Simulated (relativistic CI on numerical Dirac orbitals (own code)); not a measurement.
**Energy levels of Cm12+**

These numbers are calculated, not measured: Dirac-Coulomb-Breit CI, separate exchange-only KLI orbitals for each configuration, model QED, unscaled Slater integrals (own radial code, finite nucleus).

Configurations in the expansion (outside the closed core [Xe] 4f14 5d10): 5f2.6s2.6p2, 5f3.6s2.6p, 5f.6s2.6p3, 5f2.6s.6p3, 5f2.6s2.6p.6d, 5f.6s.6p4, 5f4.6s.6p, 6s2.6p3.6d, 5f3.6s2.6d, 5f3.6s.6p2, 5f.6s2.6p2.6d, 6s2.6p3.7s, 5f3.6s2.7s, 5f2.6s2.6p.6f, 5f.6s2.6p2.5g, 5f3.6p3, 5f.6s2.6p2.7s, 5f2.6s2.6p.7s, 6s2.6p3.5g, 6s2.6p3.6g, 6s2.6p4, 6s.6p5, 5f4.6s2, 5f5.6s, 5f2.6p4, 5f.6p5, 5f.6p4.6d, 6s2.6p2.6d2, 6s.6p3.6d2, 6s2.6p.6d3, 6s2.6p3.7p, 6s.6p4.7p, 6s2.6p3.6f, 6s.6p4.6f, 6s2.6p2.6d.7s, 6s.6p3.6d.7s, 6s2.6p.6d2.7s, 6s2.6p2.7s2, 6s.6p3.7s2, 6s2.6p.6d.7s2, 5f.6s2.6p.7s2, 5f.6s2.6d.7s2. Double excitations out of closed p, d and f shells are left out; levels of such configurations are missing from the list, as are those of other unlisted configurations, and high levels can miss mixing partners. Some configurations lack a partner that the ground configuration has and come out too high, among them 5f.6s2.6p2.5g, 5f.6s2.6p2.7s.

| No. | Configuration | Term | J | E (cm⁻¹) | % | Next component (%) | Lifetime (s) | jj configuration (%) |
| --- | --- | --- | --- | --- | --- | --- | --- | --- |
| 1 | 5f2.6s2.6p2 | 3H | 4 | 0.0 | 37 | 28 5I |  | 5f5/2^2 6p1/2^2 (96) |
| 2 | 5f2.6s2.6p2 | 3F | 2 | 7615.8 | 40 | 26 5G | 2.77e+03 | 5f5/2^2 6p1/2^2 (88) |
| 3 | 5f2.6s2.6p2 | 3H | 5 | 16718.7 | 28 | 20 5I | 8.35e-03 | 5f5/2 5f7/2 6p1/2^2 (97) |
| 4 | 5f2.6s2.6p2 | 3F | 3 | 21863.9 | 29 | 21 5G | 1.44e-02 | 5f5/2 5f7/2 6p1/2^2 (96) |
| 5 | 5f2.6s2.6p2 | 3F | 4 | 21969.1 | 24 | 18 3H | 2.34e-02 | 5f5/2 5f7/2 6p1/2^2 (94) |
| 6 | 5f2.6s2.6p2 | 3H | 6 | 30075.2 | 33 | 18 5G | 1.98e-02 | 5f5/2 5f7/2 6p1/2^2 (49) |
| 7 | 5f2.6s2.6p2 | 3P | 0 | 33725.9 | 55 | 36 5D | 1.59e+00 | 5f5/2^2 6p1/2^2 (83) |
| 8 | 5f2.6s2.6p2 | 3F | 2 | 35030.6 | 20 | 20 3P | 9.22e-03 | 5f5/2 5f7/2 6p1/2^2 (81) |
| 9 | 5f2.6s2.6p2 | 3F | 4 | 40457.2 | 26 | 16 3G | 5.99e-03 | 5f7/2^2 6p1/2^2 (94) |
| 10 | 5f2.6s2.6p2 | 3P | 1 | 41308.7 | 34 | 30 5D | 3.93e-02 | 5f5/2 5f7/2 6p1/2^2 (93) |
| 11 | 5f2.6s2.6p2 | 3K | 6 | 47406.7 | 25 | 24 1I | 7.00e-03 | 5f7/2^2 6p1/2^2 (49) |
| 12 | 5f2.6s2.6p2 | 3P | 2 | 54687.3 | 23 | 17 3D | 5.92e-03 | 5f7/2^2 6p1/2^2 (83) |
| 13 | 5f.6s2.6p3 | 3G | 3 | 56758.9 | 32 | 30 3F |  | 5f5/2 6p3/2 (94) |
| 14 | 5f.6s2.6p3 | 3F | 2 | 63640.5 | 30 | 24 5F | 1.59e-02 | 5f5/2 6p3/2 (88) |
| 15 | 5f.6s2.6p3 | 3G | 4 | 66070.9 | 28 | 22 5F | 3.78e-02 | 5f5/2 6p3/2 (73) |
| 16 | 5f.6s2.6p3 | 3D | 1 | 68590.5 | 48 | 31 5F | 8.02e-03 | 5f5/2 6p3/2 (92) |
| 17 | 5f.6s2.6p3 | 3D | 3 | 78253.4 | 33 | 30 3F | 9.27e-03 | 5f7/2 6p3/2 (93) |
| 18 | 5f.6s2.6p3 | 3G | 5 | 79604.0 | 44 | 29 5F | 5.24e-03 | 5f7/2 6p3/2 (93) |
| 19 | 5f2.6s2.6p2 | 3P | 0 | 82833.7 | 58 | 26 1S | 2.37e-03 | 5f7/2^2 6p1/2^2 (73) |
| 20 | 5f.6s2.6p3 | 3F | 4 | 84877.6 | 40 | 25 1G | 5.39e-03 | 5f7/2 6p3/2 (72) |
| 21 | 5f3.6s2.6p | 5K | 5 | 90369.1 | 53 | 33 3I | 8.83e-03 | 5f5/2^3 6p1/2 (87) |
| 22 | 5f.6s2.6p3 | 3F | 2 | 92964.2 | 26 | 23 1D | 3.80e-03 | 5f7/2 6p3/2 (84) |
| 23 | 5f3.6s2.6p | 3H | 4 | 104494.3 | 43 | 34 5I | 1.83e-03 | 5f5/2^3 6p1/2 (65) |
| 24 | 5f3.6s2.6p | 5K | 6 | 105493.1 | 55 | 16 3I | 6.29e-03 | 5f5/2^2 5f7/2 6p1/2 (93) |
| 25 | 5f3.6s2.6p | 5I | 5 | 109497.6 | 25 | 25 3H | 4.17e-03 | 5f5/2^2 5f7/2 6p1/2 (86) |
| 26 | 5f3.6s2.6p | 5G | 2 | 111982.6 | 50 | 33 3F | 2.08e-03 | 5f5/2^3 6p1/2 (62) |
| 27 | 5f3.6s2.6p | 5K | 7 | 116426.9 | 34 | 26 3K | 1.09e-02 | 5f5/2^2 5f7/2 6p1/2 (54) |
| 28 | 5f3.6s2.6p | 5G | 3 | 117641.3 | 37 | 19 3F | 1.13e-03 | 5f5/2^2 5f7/2 6p1/2 (48) |
| 29 | 5f3.6s2.6p | 3D | 1 | 118385.5 | 45 | 27 5F | 1.24e-03 | 5f5/2^3 6p1/2 (58) |
| 30 | 5f3.6s2.6p | 3H | 4 | 119469.9 | 31 | 23 3G | 9.41e-04 | 5f5/2^2 5f7/2 6p1/2 (75) |
| 31 | 5f3.6s2.6p | 3D | 2 | 120098.1 | 25 | 19 5F | 1.01e-03 | 5f5/2^2 5f7/2 6p1/2 (65) |
| 32 | 5f3.6s2.6p | 5H | 3 | 120562.1 | 51 | 24 3G | 2.10e-03 | 5f5/2^2 5f7/2 6p1/2 (59) |
| 33 | 5f3.6s2.6p | 3H | 5 | 121005.7 | 22 | 19 3I | 1.54e-03 | 5f5/2^2 5f7/2 6p1/2 (81) |
| 34 | 5f3.6s2.6p | 5H | 6 | 121470.3 | 34 | 21 5I | 2.38e-03 | 5f5/2 5f7/2^2 6p1/2 (65) |
| 35 | 5f3.6s2.6p | 5P | 1 | 122507.1 | 52 | 20 3P | 7.19e-04 | 5f5/2^2 5f7/2 6p1/2 (72) |
| 36 | 5f3.6s2.6p | 3K | 8 | 125448.9 | 36 | 17 5I | 4.13e-02 | 5f5/2^2 5f7/2 6p1/2 (53) |
| 37 | 5f3.6s2.6p | 5G | 4 | 127674.1 | 22 | 18 3G | 3.99e-04 | 5f5/2^2 5f7/2 6p1/2 (61) |
| 38 | 5f3.6s2.6p | 3F | 2 | 127866.7 | 41 | 29 5G | 1.69e-03 | 5f5/2^3 6p1/2 (47) |
| 39 | 5f3.6s2.6p | 3F | 3 | 128337.1 | 23 | 18 5D | 1.26e-03 | 5f5/2^2 5f7/2 6p1/2 (73) |
| 40 | 6s2.6p4 | 3P | 2 | 129635.6 | 54 | 22 1D | 1.46e-03 | 6p3/2^2 (76) |
| 41 | 5f3.6s2.6p | 5H | 4 | 129840.2 | 31 | 13 5G | 7.66e-04 | 5f5/2^2 5f7/2 6p1/2 (68) |
| 42 | 5f3.6s2.6p | 5H | 7 | 130547.8 | 46 | 28 3I | 3.20e-03 | 5f5/2 5f7/2^2 6p1/2 (45) |
| 43 | 5f3.6s2.6p | 3D | 1 | 130869.7 | 42 | 23 5F | 3.47e-04 | 5f5/2^2 5f7/2 6p1/2 (57) |
| 44 | 5f3.6s2.6p | 3G | 5 | 131935.8 | 33 | 16 3H | 4.00e-04 | 5f5/2 5f7/2^2 6p1/2 (66) |
| 45 | 5f3.6s2.6p | 3D | 2 | 132653.2 | 18 | 18 5F | 9.41e-04 | 5f5/2^2 5f7/2 6p1/2 (60) |
| 46 | 5f3.6s2.6p | 5G | 3 | 133455.8 | 23 | 22 3F | 1.00e-03 | 5f5/2^2 5f7/2 6p1/2 (58) |
| 47 | 5f3.6s2.6p | 3L | 7 | 134508.6 | 47 | 19 3K | 2.93e-03 | 5f5/2 5f7/2^2 6p1/2 (60) |
| 48 | 5f3.6s2.6p | 5D | 4 | 134691.1 | 23 | 17 3F | 6.04e-04 | 5f5/2 5f7/2^2 6p1/2 (52) |
| 49 | 5f3.6s2.6p | 3F | 2 | 135539.8 | 25 | 15 5P | 5.76e-04 | 5f5/2^2 5f7/2 6p1/2 (43) |
| 50 | 5f3.6s2.6p | 3I | 6 | 137132.2 | 26 | 22 1I | 1.94e-03 | 5f5/2 5f7/2^2 6p1/2 (49) |
| 51 | 5f3.6s2.6p | 3K | 6 | 137579.8 | 33 | 21 3I | 1.23e-03 | 5f5/2^2 5f7/2 6p1/2 (60) |
| 52 | 5f3.6s2.6p | 3D | 1 | 137613.8 | 18 | 17 5P | 5.05e-04 | 5f5/2 5f7/2^2 6p1/2 (71) |
| 53 | 5f3.6s2.6p | 3F | 3 | 138017.2 | 20 | 19 5F | 3.46e-04 | 5f5/2 5f7/2^2 6p1/2 (65) |
| 54 | 5f3.6s2.6p | 5H | 5 | 138023.6 | 19 | 15 5G | 9.80e-04 | 5f5/2 5f7/2^2 6p1/2 (77) |
| 55 | 5f3.6s2.6p | 3H | 4 | 138504.8 | 26 | 19 5G | 2.55e-04 | 5f5/2 5f7/2^2 6p1/2 (69) |
| 56 | 5f3.6s2.6p | 3D | 2 | 140374.8 | 26 | 21 3F | 5.61e-04 | 5f5/2^2 5f7/2 6p1/2 (41) |
| 57 | 5f3.6s2.6p | 3F | 3 | 140968.3 | 22 | 18 5F | 2.82e-04 | 5f5/2^2 5f7/2 6p1/2 (71) |
| 58 | 5f3.6s2.6p | 3G | 5 | 141565.9 | 28 | 21 3H | 1.02e-03 | 5f5/2 5f7/2^2 6p1/2 (46) |
| 59 | 5f3.6s2.6p | 3M | 8 | 141901.7 | 33 | 17 3K | 5.40e-03 | 5f5/2^2 5f7/2 6p1/2 (42) |
| 60 | 5f2.6s2.6p2 | 5I | 4 | 142028.0 | 25 | 12 3G | 5.07e-05 | 5f5/2^2 6p1/2 6p3/2 (56) |
| 61 | 5f3.6s2.6p | 3I | 5 | 143300.2 | 24 | 17 3H | 1.30e-04 | 5f5/2^2 5f7/2 6p1/2 (42) |
| 62 | 5f2.6s2.6p2 | 5H | 3 | 145271.4 | 33 | 25 3G | 3.25e-05 | 5f5/2^2 6p1/2 6p3/2 (83) |
| 63 | 5f3.6s2.6p | 3D | 1 | 145492.0 | 34 | 19 5F | 4.50e-04 | 5f5/2^2 5f7/2 6p1/2 (46) |
| 64 | 5f3.6s2.6p | 3I | 7 | 146100.6 | 31 | 21 1K | 1.36e-03 | 5f5/2^2 5f7/2 6p1/2 (53) |
| 65 | 5f3.6s2.6p | 3P | 0 | 146165.7 | 38 | 27 5D | 4.41e-04 | 5f5/2^2 5f7/2 6p1/2 (72) |
| 66 | 5f3.6s2.6p | 3H | 4 | 146166.1 | 16 | 14 5F | 2.72e-04 | 5f5/2 5f7/2^2 6p1/2 (68) |
| 67 | 5f3.6s2.6p | 3I | 6 | 146805.6 | 31 | 21 1I | 1.21e-03 | 5f5/2 5f7/2^2 6p1/2 (44) |
| 68 | 5f3.6s2.6p | 3P | 2 | 147660.2 | 22 | 20 5D | 3.12e-04 | 5f5/2 5f7/2^2 6p1/2 (54) |
| 69 | 5f2.6s2.6p2 | 5I | 5 | 147719.5 | 28 | 15 3I | 7.34e-05 | 5f5/2^2 6p1/2 6p3/2 (44) |
| 70 | 5f3.6s2.6p | 3H | 6 | 148760.8 | 30 | 16 3K | 4.98e-04 | 5f5/2 5f7/2^2 6p1/2 (80) |

Energies count from the lowest computed level; lifetimes are radiative, by E1, M1, E2, M2, E3 decay to levels of this space only; some are left blank where a channel outside the calculation adds to the decay or the decay crosses a small, uncertain gap. Filled j subshells are mostly left out of the jj labels.

The mean weight of the leading LS term, summed over parents, in these 70 levels is 33 %, and that of the leading jj configuration (from the same eigenvectors) 68 %, so jj coupling describes them better and the LS labels are nominal.

At this charge transitions that keep the count of f electrons are usually good to a few per cent. Terms inside the open d or f shell come out 10 to 20 % too wide with unscaled integrals. Levels and lines within the n = 5 or 6 shells can be off by up to 10 % or somewhat more, and those that change n by about 2 %, since core polarisation is missing. Levels that differ in their count of f electrons can be misplaced by several ten thousand cm⁻¹, since the correlation energy of f electrons is missing or only estimated; rates across such gaps can be off by orders of magnitude.

LS names give the leading component of a level, which can be under half, so a name can repeat, a term be missing and a line seem to break the LS rules.

Timing: the calculation behind this took 9 s on one thread of Intel Xeon 6975P-C (Granite Rapids). The host was shared, so the time is rough.
